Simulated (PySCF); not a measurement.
ClCs, singlet, geometry from GFN2-xTB (such geometries of metal compounds can be far from the true shape) (core potentials on Cs).

PySCF was given this input:
```python
from pyscf import gto, scf, dft

mol = gto.Mole()
mol.atom = '''
    Cs   -0.00000000   -0.00000000   -0.68024263
    Cl    0.00000000    0.00000000    2.20078499
'''
mol.basis = 'def2-svp'
mol.ecp = {'Cs': 'def2-svp'}
mol.verbose = 5
mol.build()

mf = dft.RKS(mol)
mf.xc = 'mn15'
mf.kernel()
mf.analyze()
```

Estimate the HOMO-LUMO gap that PySCF with MN15/def2-SVP returns for this input.

6.01 eV

Give the number of basis functions at the level MN15/def2-SVP.

42

Give the dipole moment at the level MN15/def2-SVP.

9.75 D

Give the nuclear repulsion energy at the level MN15/def2-SVP.

28.1025 Eh

Predict the HOMO energy from MN15/def2-SVP.

-6.26 eV
